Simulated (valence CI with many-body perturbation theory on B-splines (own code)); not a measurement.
Forbidden lines of Hs LXVII

Level of theory: configuration interaction combined with many-body perturbation theory (CI+MBPT): six valence electrons over a frozen Dirac-Fock core [Kr], radial functions for each j: 7 s, 7 p, 8 d, 6 f, 4 g, 1 h, with the one-electron correlation potential Σ1 (screened to all orders), the two-electron term Σ2, the three-electron term Σ3, Breit, model QED; selected single and double excitations, second order for the rest, scaled by the run's own slope (own B-spline code, finite nucleus).

No measured spectrum was set against this ion. As an estimate, large intervals hold to a few tenths of a per cent, small ones and those within an open d or f shell to about a per cent. Among the levels kept, up to 480 cm⁻¹ of a level comes from second order outside the variational space, and about a tenth of that is noise between levels of different J, which matters for small intervals. The list stops below the first excitations out of the core. Only levels of the ground parity were solved; by the run's estimate the other parity begins above the list, which can be wrong where configurations are misplaced.

Lines 1 to 25 of 25 in falling wavelength, among levels below 241.03 eV, chosen from the decays that carry over 1 % of a level's rate. Wavelengths and rates use the calculated energies. Electric multipoles are in the length gauge with retardation, E1 and E2 with the static RPA response of the core. M1 uses the relativistic operator with retardation. S is in atomic units (e²a₀⁴ for E2 and M2, e²a₀⁶ for E3), for M1 in squared Bohr magnetons. Weak lines are less certain than strong ones. Lines between different terms over intervals too small for the method are left out, as are lines whose strength nearly cancels. The highest levels of a list are the least certain.

Levels are named by their leading jj configuration (3d3/2^4 stands for four electrons in 3d with j = 3/2), which in mixed levels can hold well under half, so a name can repeat and another be missing. Letters in brackets count levels of one name in rising energy.

| λ vac (nm) | Upper | Lower | Type | A (s⁻¹) | S (a.u.) |
| --- | --- | --- | --- | --- | --- |
| 236.2 | (4d3/2^4 4d5/2^2) J=2 | (4d3/2^4 4d5/2^2) J=4 | E2 | 1.50e-02 | 4.93e-03 |
| 94.74 | (4d3/2^3 4d5/2^3) J=0 | (4d3/2^3 4d5/2^3) J=1 [a] | M1 | 1.39e+04 | 4.37e-01 |
| 91.89 | (4d3/2^4 4d5/2^2) J=0 | (4d3/2^4 4d5/2^2) J=2 | E2 | 6.61e+00 | 3.87e-03 |
| 59.33 | (4d3/2^3 4d5/2^3) J=4 [b] | (4d3/2^3 4d5/2^3) J=4 [a] | M1 | 5.19e+03 | 3.62e-01 |
| 11.38 | (4d3/2^3 4d5/2^3) J=1 [a] | (4d3/2^4 4d5/2^2) J=0 | M1 | 4.07e+06 | 6.68e-01 |
| 10.41 | (4d3/2^3 4d5/2^3) J=3 [a] | (4d3/2^4 4d5/2^2) J=2 | M1 | 6.82e+06 | 2.00e+00 |
| 10.13 | (4d3/2^3 4d5/2^3) J=1 [a] | (4d3/2^4 4d5/2^2) J=2 | M1 | 2.48e+07 | 2.87e+00 |
| 9.970 | (4d3/2^3 4d5/2^3) J=3 [a] | (4d3/2^4 4d5/2^2) J=4 | M1 | 1.77e+07 | 4.56e+00 |
| 9.953 | (4d3/2^3 4d5/2^3) J=4 [a] | (4d3/2^4 4d5/2^2) J=4 | M1 | 2.12e+07 | 6.98e+00 |
| 9.812 | (4d3/2^3 4d5/2^3) J=1 [b] | (4d3/2^4 4d5/2^2) J=0 | M1 | 9.87e+06 | 1.04e+00 |
| 9.715 | (4d3/2^3 4d5/2^3) J=2 [b] | (4d3/2^4 4d5/2^2) J=0 | E2 | 1.61e+04 | 6.22e-04 |
| 9.578 | (4d3/2^3 4d5/2^3) J=2 [a] | (4d3/2^4 4d5/2^2) J=2 | M1 | 1.31e+07 | 2.14e+00 |
| 9.530 | (4d3/2^3 4d5/2^3) J=5 | (4d3/2^4 4d5/2^2) J=4 | M1 | 4.61e+06 | 1.63e+00 |
| 9.503 | (4d3/2^3 4d5/2^3) J=6 | (4d3/2^4 4d5/2^2) J=4 | E2 | 4.86e+03 | 4.37e-04 |
| 9.490 | (4d3/2^3 4d5/2^3) J=3 [b] | (4d3/2^4 4d5/2^2) J=2 | M1 | 2.11e+06 | 4.67e-01 |
| 9.150 | (4d3/2^3 4d5/2^3) J=0 | (4d3/2^4 4d5/2^2) J=2 | E2 | 1.37e+05 | 7.87e-04 |
| 9.124 | (4d3/2^3 4d5/2^3) J=3 [b] | (4d3/2^4 4d5/2^2) J=4 | M1 | 5.22e+06 | 1.03e+00 |
| 8.866 | (4d3/2^3 4d5/2^3) J=1 [b] | (4d3/2^4 4d5/2^2) J=2 | M1 | 5.66e+05 | 4.38e-02 |
| 8.842 | (4d3/2^3 4d5/2^3) J=4 [b] | (4d3/2^4 4d5/2^2) J=2 | E2 | 6.62e+03 | 2.87e-04 |
| 8.808 | (4d3/2^3 4d5/2^3) J=3 [c] | (4d3/2^4 4d5/2^2) J=2 | M1 | 2.60e+06 | 4.62e-01 |
| 8.786 | (4d3/2^3 4d5/2^3) J=2 [b] | (4d3/2^4 4d5/2^2) J=2 | M1 | 1.43e+06 | 1.80e-01 |
| 8.523 | (4d3/2^3 4d5/2^3) J=4 [b] | (4d3/2^4 4d5/2^2) J=4 | M1 | 2.53e+05 | 5.22e-02 |
| 8.523 | (4d3/2^3 4d5/2^3) J=4 [b] | (4d3/2^4 4d5/2^2) J=4 | E2 | 3.00e+04 | 1.08e-03 |
| 8.492 | (4d3/2^3 4d5/2^3) J=3 [c] | (4d3/2^4 4d5/2^2) J=4 | M1 | 2.03e+06 | 3.22e-01 |
| 8.471 | (4d3/2^3 4d5/2^3) J=2 [b] | (4d3/2^4 4d5/2^2) J=4 | E2 | 6.24e+04 | 1.21e-03 |

Cost: the calculation behind this took 15 min of wall time on one thread of Intel Xeon at 2.3 GHz. The host was shared with other jobs, which can slow a run.
